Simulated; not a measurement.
Candidate structures and what became of them. C2H4Si, drawn as C#C[SiH3]. Multiplicity 1 throughout.

Start A:

```xyz
7

C      2.0387     0.0217    -0.1150
C      0.5144    -0.0166    -0.0638
Si    -1.0489     0.0343    -0.0023
H      3.0756     0.0586    -0.0163
H     -1.0561     1.4795     0.0725
H     -1.0155    -1.5189     0.1189
H     -2.5082    -0.0586     0.0060
```
Charge 0, spin multiplicity 1.

Calculation: PBE/def2-TZVP, restricted.

```tsv
	start	first stationary point	final structure	point group	ΔE (kcal/mol)
A	flat 2D drawing with 0.05 A of noise	minimum	same bonds	C3v	0.0
B	flat 2D drawing taken as the geometry	first-order saddle (C2v; mode on H; against the end: H–Si 1.53/1.55 against 1.49 Å; C–Si 1.87 against 1.83 Å; sorted bond angles differing by up to 71°)	same bonds	C3v	0.0
C	force-field geometry of the drawing	minimum	same bonds	C3v	0.0
```

A symmetric start tends to keep its symmetry and may stop on a saddle point; such points were followed down their imaginary modes. ΔE is the electronic energy of the final structure above the lowest one found. Bonds are judged by distance (1.2 times the sum of covalent radii, 1.32 for bridging hydrogen, 1.5 where pieces are held stiffly; atoms across a flat four-ring of two O, N, S or halogen bridges, and doubly bridged s-block atoms, are not joined). A few starts can't show that the lowest structure is among them.
